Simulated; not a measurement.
Harmonic frequencies (cm⁻¹) at PBE0-D4/def2-TZVP from the program: 13, 24, 28, 36, 74, 113, 179, 184, 348, 418, 449, 539, 636, 680, 694, 735, 736, 859, 936, 939, 956, 957, 989, 1121, 1217, 1437, 1438, 2191, 2200, 2203, 2205, 2215, 2218, 3035, 3108, 3134.

Each molecule was computed in one conformer, which needn't be the lowest.

Problem. Which molecule is it?
A. `[F][Al]([F])[Zn][O][SiH3]`
B. `C1=N[SiH2]C1`
C. `[CH3][Al]([SiH3])[O][SiH3]`
D. `CNB[SiH3]`

Solution. C.

Wall-clock times of runs on species here: PBE0-D4/def2-TZVP vibrational analysis (4 runs), 56 s to 3.5 min each. They ran on 2 to 4 threads of AMD EPYC 7R13 or Arm Neoverse V1 (where recorded), plus one NVIDIA H100 GPU for one of the runs. Some shared hosts and GPUs; development build.
